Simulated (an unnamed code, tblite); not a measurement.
Cost and result up the ladder for Cu(P(NMe2)3)(SMe) (C7H21CuN3PS) (34 atoms). Charge 0, multiplicity 1. Geometry: r2SCAN-D4/def2-SVP.

Cartesian coordinates in Å:
```
Cu 0.382 -2.030 0.437
P -0.230 -0.019 -0.083
N 0.923 0.675 -1.119
C 1.819 -0.196 -1.858
C 0.841 2.033 -1.620
N -1.807 0.006 -0.712
C -2.380 -1.232 -1.205
C -2.469 1.214 -1.163
N -0.361 1.247 1.086
C 0.889 1.636 1.728
C -1.433 1.091 2.063
H 1.815 -1.204 -1.406
H 1.527 -0.294 -2.922
H 2.853 0.195 -1.823
H 1.848 2.489 -1.651
H 0.422 2.078 -2.645
H 0.213 2.643 -0.954
H -3.431 -1.329 -0.877
H -1.814 -2.088 -0.798
H -2.358 -1.298 -2.310
H -2.026 2.092 -0.671
H -3.542 1.182 -0.898
H -2.399 1.348 -2.261
H 0.746 2.599 2.246
H 1.229 0.893 2.479
H 1.685 1.756 0.981
H -1.202 0.319 2.826
H -1.588 2.049 2.586
H -2.370 0.809 1.565
S 1.101 -4.019 0.784
C 2.545 -3.695 1.875
H 3.267 -3.001 1.417
H 3.061 -4.653 2.048
H 2.243 -3.294 2.856
```

The unnamed code on 6 threads of Intel Xeon on a shared host; xTB runs through tblite. Times are rough, summed over both states, and most runs start from the orbitals of an earlier one. PBE0-D4/def2-SVP serves as the yardstick here, not as an exact answer. The other state is a triplet.

The xTB rows come from tblite.

xTB has no spin-polarisation term.

| level | functions | wall time | vertical triplet (eV) | difference from PBE0-D4/def2-SVP (eV) |
| --- | --- | --- | --- | --- |
| GFN1-xTB | 109 | – | 4.09 | 0.05 |
| GFN2-xTB | 88 | – | 4.42 | 0.39 |
| PBE-D4/def2-SVP | 312 | 25 s | 3.63 | -0.40 |
| PBE0-D4/def2-SVP | 312 | 59 s | 4.03 | 0.00 |
